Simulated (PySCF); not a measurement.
Several orderings of computed values.

Each SMILES stands for a single optimised conformer of the isolated species, non-relativistic unless stated. Electronic properties by PySCF.

Dipoles, sizes and rotational constants follow the conformer. The torsions of the flexible species, by atom-mapped SMILES:
- `[CH:1]#[C:2]/[CH:3]=[C:4](/[CH2:5][SiH3:6])[SiH:7]([CH3:8])[CH3:9]`: C3–C4–C5–Si6 -94°, C3–C4–Si7–C8 -62°
- `[O:1]=[CH:2][O:3][C@H:4]1[CH2:5][C@@H:6]([SiH2:7][O:8][SiH3:9])[CH2:10]1`: O1–C2–O3–C4 0°, C2–O3–C4–C5 138°, C5–C6–Si7–O8 53°
- `[CH2:1]=[CH:2][C@H:3]([SiH3:4])[SiH2:5]/[CH:6]=[CH:7]/[CH2:8][F:9]`: C1–C2–C3–Si4 -115°, C2–C3–Si5–C6 180°, C3–Si5–C6–C7 119°, C6–C7–C8–F9 144°
- `[CH3:1]/[C:2]([CH2:3][CH:4]=[O:5])=[N:6]\[SiH2:7][O:8][SiH3:9]`: C1–C2–C3–C4 -82°, C2–C3–C4–O5 89°, C2–N6–Si7–O8 146°, N6–Si7–O8–Si9 38°
- `[Cl:1][CH2:2][SiH2:3][C:4]1=[CH:5][C@@H:6]1[C:7]([Cl:8])([Cl:9])[Cl:10]`: Cl1–C2–Si3–C4 -59°, C2–Si3–C4–C5 -112°, C5–C6–C7–Cl8 -151°
- `[CH3:1][C:2]#[C:3][Si@@H:4]([F:5])[C@@H:6]([CH3:7])[CH2:8][SiH3:9]`: C3–Si4–C6–C7 -65°, Si4–C6–C8–Si9 67°

The conformers of `C[SiH2]C1=CC[SiH2][C@H]1[SiH2]F`, `CC[Si@](N)(P)CC[SiH3]`, `C[C@@H]1[C@H](F)[C@]12CCCO2`, `CO[C@@H]1C=CCC[C@H]1F`, `C=C([SiH2]N)C(=O)CO[SiH3]` and `C1=C[C@H](C2CCC2)[SiH2][SiH2]1` aren't listed.

(1) Rank by HOMO–LUMO gap, highest first (PBE0/pcSseg-1 at GFN2-xTB geometries).
A. `C[SiH2]C1=CC[SiH2][C@H]1[SiH2]F`
B. `C[C@@H]1[C@H](F)[C@]12CCCO2`
C. `C([SiH3])/C(=C/C#C)[SiH](C)C`
D. `[C@H]1(C=CCC[C@H]1F)OC`
E. `[SiH2](/C=C/CF)[C@@H]([SiH3])C=C`
F. `O=CO[C@H]1C[C@@H]([SiH2]O[SiH3])C1`
G. `CC[Si@](N)(P)CC[SiH3]`

(2) By how much do the two ends of that ranking differ?

(3) Rank by dipole moment, lowest first (PBE0/pcSseg-1 at GFN2-xTB geometries).
A. `C(/C(C)=N/[SiH2]O[SiH3])C=O`
B. `O=CO[C@H]1C[C@@H]([SiH2]O[SiH3])C1`
C. `CC#C[Si@@H](F)[C@@H](C)C[SiH3]`
D. `C#C/C=C(/C[SiH3])[SiH](C)C`
E. `ClC[SiH2]C1=C[C@@H]1C(Cl)(Cl)Cl`
F. `C=C[C@H]([SiH3])[SiH2]/C=C/CF`

(4) Give the two extremes of that set in atomic units.

(5) Rank by smallest rotational constant, lowest first (GFN2-xTB).
A. `C(/C#C)=C(\C[SiH3])[SiH](C)C`
B. `ClC[SiH2]C1=C[C@@H]1C(Cl)(Cl)Cl`
C. `C/C(CC=O)=N\[SiH2]O[SiH3]`
D. `CC#C[Si@@H](F)[C@@H](C)C[SiH3]`

(6) Give the two extremes of that set in cm⁻¹.

(7) Rank by HOMO energy, highest first (PBE0/pcSseg-1 at GFN2-xTB geometries).
A. `CC#C[Si@@H](F)[C@@H](C)C[SiH3]`
B. `O=CO[C@H]1C[C@@H]([SiH2]O[SiH3])C1`
C. `C1=C[C@H](C2CCC2)[SiH2][SiH2]1`
D. `CC[Si@](N)(P)CC[SiH3]`
E. `C(C(=O)C(=C)[SiH2]N)O[SiH3]`
F. `C#C/C=C(/C[SiH3])[SiH](C)C`

(8) By how much do the two ends of that ranking differ?

## Answers

(1) F (8.11 eV), B (7.97 eV), G (7.55 eV), D (7.40 eV), A (6.73 eV), E (6.43 eV), C (5.54 eV).

(2) By 2.57 eV, between `O=CO[C@H]1C[C@@H]([SiH2]O[SiH3])C1` and `C#C/C=C(/C[SiH3])[SiH](C)C`.

(3) D (0.33 D), F (1.27 D), B (1.48 D), A (1.64 D), C (2.75 D), E (3.95 D).

(4) `C#C/C=C(/C[SiH3])[SiH](C)C`: 0.13 au; `ClC[SiH2]C1=C[C@@H]1C(Cl)(Cl)Cl`: 1.55 au.

(5) B (0.349 GHz), C (0.439 GHz), D (0.550 GHz), A (0.637 GHz).

(6) `ClC[SiH2]C1=C[C@@H]1C(Cl)(Cl)Cl`: 0.0116 cm⁻¹; `C#C/C=C(/C[SiH3])[SiH](C)C`: 0.0212 cm⁻¹.

(7) F (-6.67 eV), D (-6.97 eV), E (-7.14 eV), C (-7.46 eV), A (-7.81 eV), B (-7.96 eV).

(8) By 1.29 eV, between `C#C/C=C(/C[SiH3])[SiH](C)C` and `O=CO[C@H]1C[C@@H]([SiH2]O[SiH3])C1`.

Timing: 12 timed runs behind this (PBE0/pcSseg-1 NMR shielding; inputs of 16 to 24 atoms) took 44 s to 2 min of wall time each (median 81 s), on one thread of various Arm Neoverse processors. The hosts were shared, so the times are rough.
